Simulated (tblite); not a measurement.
Compound: C₃H₈Cl₂OSi.
Structure used (GFN2-xTB), in Å, numbered top down from 1:
```xyz
15
C3H8Cl2OSi angstrom
C     -0.4196    1.8308    1.0387
O     -0.3911    1.0498   -0.1293
C      0.2856   -0.1979   -0.0093
C     -0.5309   -1.2428    0.7502
Si     0.6181   -0.6296   -1.8477
Cl     2.0763    0.5724   -2.5298
Cl     1.2037   -2.5578   -2.0061
H      0.5922    1.9933    1.4295
H     -1.0343    1.3733    1.8208
H     -0.8552    2.7872    0.7557
H      1.2327   -0.0368    0.5333
H     -0.0246   -2.2033    0.7104
H     -0.6541   -0.9628    1.7942
H     -1.5148   -1.3439    0.2991
H     -0.5885   -0.4239   -2.6316
```

Computed with GFN2-xTB (tblite): harmonic, unscaled wavenumbers at the GFN2-xTB geometry, gas phase. This tight-binding method is rough: wavenumbers can miss measured ones by several per cent, in bad cases by 10 to 20. Modes of hydrogen on silicon can be 10 to 20 % off. One conformer, not necessarily the lowest.

Harmonic wavenumbers (cm⁻¹): 26.9, 55.5, 91.2, 132.0, 153.6, 177.6, 202.8, 231.7, 273.1, 370.5, 434.9, 486.9, 533.5, 619.6, 649.3, 720.4, 893.3, 1012.2, 1039.0, 1090.8, 1112.2, 1129.8, 1154.5, 1266.4, 1309.3, 1400.5, 1405.1, 1469.8, 1483.2, 1493.0, 1501.8, 2318.8, 2818.3, 2908.8, 2935.4, 3026.4, 3026.8, 3044.0, 3047.1.

A = 1848, B = 1025, C = 698.2 MHz; mass 157.972 u (most abundant isotopes); point group C1, symmetry number 1.

**Question.** What is the zero-point energy?

**Answer.** ½Σν̃ = 23523 cm⁻¹ = 281.40 kJ/mol.

**Question.** Entropy at 350 K, 1 bar (ideal gas, RRHO, classical rotation)?

**Answer.** Translation 175.33, rotation 127.00, vibration 156.80: S = 459.1 J/(mol K).

**Question.** And Cp and H(350 K) − H(0)?

**Answer.** Cp = 165.75 J/(mol K), of which vibrations give 132.49 (their classical limit is 39 R = 324.3); H(350 K) − H(0) = 38.10 kJ/mol without the zero-point energy, 26.46 from vibrations.

**Question.** Which modes carry the vibrational entropy at 350 K?

**Answer.** 26.9 cm⁻¹: 26.63; 55.5 cm⁻¹: 20.62; 91.2 cm⁻¹: 16.52; 132.0 cm⁻¹: 13.50; 153.6 cm⁻¹: 12.27; 177.6 cm⁻¹: 11.11 J/(mol K); the other 33 give 56.15 together.

**Question.** How do the functions run with temperature in this model?

**Answer.** 
```csv
T (K),S (J/(mol K)),Cp (J/(mol K)),H − H(0) (kJ/mol),G − H(0) (kJ/mol),ln q(vib)
50,257.9,60.4,2.28,-10.62,0.97
100,308.3,86.4,5.98,-24.84,2.53
298.15,433.8,151.0,29.88,-99.44,8.39
373.15,469.9,172.1,42.01,-133.35,10.36
500,524.8,203.1,65.87,-196.51,13.48
750,616.2,247.7,122.62,-339.53,19.04
1000,691.8,277.3,188.49,-503.31,23.97
```

q(vib) and H(0) count from the zero-point level.

**Question.** Blend soft modes into free rotors: weight 1/[1 + (100 cm⁻¹/ν̃)⁴] for the oscillator and the rest for a rotor with moment μB/(μ + B), μ = h/(8π²ν), B = 10⁻⁴⁴ kg m². What vibrational entropy results?

**Answer.** 140.33 J/(mol K) in place of 156.80, which changes −T·S at 350 K by +5.76 kJ/mol.

**Question.** What must be added to the electronic energy to get the Gibbs energy at 350 K and 1 bar?

**Answer.** ZPE + [H(350 K) − H(0)] − T·S = 281.40 + 38.10 − 160.69 = 158.81 kJ/mol.

Hindered rotation and anharmonicity are outside this model. Other conformers, if any are populated, would add a mixing term that is left out. The structure is chiral; the term R ln 2 for an equal mix with its mirror image is left out.

Hardware: an Arm Neoverse V1 with one thread, shared host. Cost: 0.59 s. The figure is for the frequency step alone.
